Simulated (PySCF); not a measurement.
A mixed set of molecules.

All values: CAM-B3LYP/def2-SVPD (PySCF) at GFN2-xTB geometries, gas phase, one conformer each. Core orbitals are frozen in the response; Δα² is half the sum of the squared differences of the principal polarisabilities.

**Question.** Rank by polarisability anisotropy Δα, highest first.
A. `FC1=CC2=C(C=C1)SN=N2`
B. `[CH3:1][C:2]([CH3:3])([F:4])[SiH2:5][SiH3:6]` with C1–C2–Si5–Si6 -64°
C. `C1=CC=PC=C1` (phosphorin)
D. `[SiH3:1][C:2]1=[CH:3][CH2:4][P@@H:5](=[S:6])[CH2:7]1` with C2–C3–C4–P5 17°, C3–C4–P5–S6 -151°, C4–P5–C7–C2 23°, Si1–C2–C7–P5 163°
E. `[CH2:1]=[CH:2]/[C:3]([F:4])=[P:5]\[C:6]([F:7])=[C:8]([F:9])[F:10]` with C1–C2–C3–F4 3°, C3–P5–C6–F7 48°
F. `[O:1]=[C:2]=[C:3]([Cl:4])[CH2:5][CH2:6][O:7][SiH3:8]` with C2–C3–C5–C6 29°, C3–C5–C6–O7 -49°, C5–C6–O7–Si8 180°

**Answer.** E (13.18 Å³), A (10.22 Å³), D (8.12 Å³), C (6.63 Å³), F (5.26 Å³), B (3.74 Å³).

**Question.** Rank by HOMO–LUMO gap, highest first.
A. `[SiH3]C1=CC[P@@H](=S)C1`
B. `CC(C)(F)[SiH2][SiH3]`
C. `[SiH3]C#P`
D. `C(F)(=C(F)/P=C(\C=C)F)F`
E. `C1=CC=PC=C1`
F. `Fc1ccc2snnc2c1`

**Answer.** B (10.03 eV), C (8.59 eV), A (8.21 eV), E (7.86 eV), F (7.49 eV), D (6.31 eV).

All values together:

```tsv
SMILES	formula	μ (D)	HOMO (eV)	LUMO (eV)	α (Å³)	Δα (Å³)	electrons	α per electron (Å³)
Fc1ccc2snnc2c1	C6H3FN2S	3.30	-8.63	-1.14	14.50	10.22	78	0.186
O=C=C(Cl)CCO[SiH3]	C4H7ClO2Si	3.21	-7.84	-0.47	13.73	5.26	78	0.176
CC(C)(F)[SiH2][SiH3]	C3H11FSi2	1.71	-9.34	0.69	14.05	3.74	66	0.213
C=C/C(F)=P\C(F)=C(F)F	C5H3F4P	1.78	-8.08	-1.77	15.04	13.18	84	0.179
c1ccpcc1	C5H5P	1.58	-8.26	-0.40	11.76	6.63	50	0.235
[SiH3]C1=CC[P@@H](=S)C1	C4H9PSSi	4.55	-7.83	0.38	17.53	8.12	78	0.225
[SiH3]C#P	CH3PSi	0.27	-9.14	-0.55	9.40	6.10	38	0.247
```

Conformers: `[O:1]=[C:2]=[C:3]([Cl:4])[CH2:5][CH2:6][O:7][SiH3:8]` with C2–C3–C5–C6 29°, C3–C5–C6–O7 -49°, C5–C6–O7–Si8 180°; `[CH3:1][C:2]([CH3:3])([F:4])[SiH2:5][SiH3:6]` with C1–C2–Si5–Si6 -64°; `[CH2:1]=[CH:2]/[C:3]([F:4])=[P:5]\[C:6]([F:7])=[C:8]([F:9])[F:10]` with C1–C2–C3–F4 3°, C3–P5–C6–F7 48°; `[SiH3:1][C:2]1=[CH:3][CH2:4][P@@H:5](=[S:6])[CH2:7]1` with C2–C3–C4–P5 17°, C3–C4–P5–S6 -151°, C4–P5–C7–C2 23°, Si1–C2–C7–P5 163°.

**Question.** How closely does the mean polarisability follow the number of electrons in this set?

**Answer.** The correlation coefficient is 0.87; α per electron runs from 0.176 to 0.247 Å³.

Timing: 7 timed runs behind this (TDDFT CAM-B3LYP/def2-SVPD; inputs of 6 to 17 atoms) took 5.2 s to 2 min of wall time each (median 59 s), on one thread of various AMD EPYC and Arm Neoverse processors (where recorded). Some hosts were shared with other jobs.
